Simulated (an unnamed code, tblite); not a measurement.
Bond stretch in Ge2, singlet (an excited spin state: the ground state is a triplet). Each curve is given relative to its own lowest point between 2.30 and 3.03 Å, where full CI is lowest.

```csv
R / Å,A,B,C,D
2.30,0.056,0.168,0.005,0.135
2.35,0.010,0.079,0.000,0.055
2.41,0.000,0.018,0.035,0.004
2.50,0.058,0.000,0.150,0.000
2.58,0.166,0.039,0.297,0.052
2.73,0.465,0.203,0.647,0.247
2.84,0.735,0.367,0.938,0.441
3.03,1.248,0.678,1.464,0.824
3.24,1.831,1.007,2.037,1.267
3.51,2.545,1.348,2.694,1.805
3.85,3.332,1.632,3.347,2.384
4.23,3.849,1.792,3.836,2.890
```

Energies in eV.

Problem. Assign the columns to these levels of theory: the unnamed code with full CI/cc-pVDZ, cores with 3d frozen; tblite with GFN2-xTB, 300 K electronic temperature; restricted CAM-B3LYP/cc-pVDZ in the unnamed code; restricted PBE/cc-pVDZ (unnamed code).

Solution. A is RKS-CAM-B3LYP; B is FCI; C is GFN2-xTB; D is RKS-PBE.

The scan ran from 1.72 to 8.17 Å; beyond the distances shown full CI changes its symmetry label. The restricted form behind RKS-CAM-B3LYP, RKS-PBE keeps the bonding electrons paired and can't separate into open-shell fragments. Also computed but left out beside FCI, since their determinant holds another spin at the minimum (<S²> over 0.7 above the pure value): UHF, UMP2, UCCSD, UCCSD(T), UKS-PBE, UKS-CAM-B3LYP, UKS-B3LYP/6-31G*, UKS-M06-2X/6-31G*, UHF/3-21G.
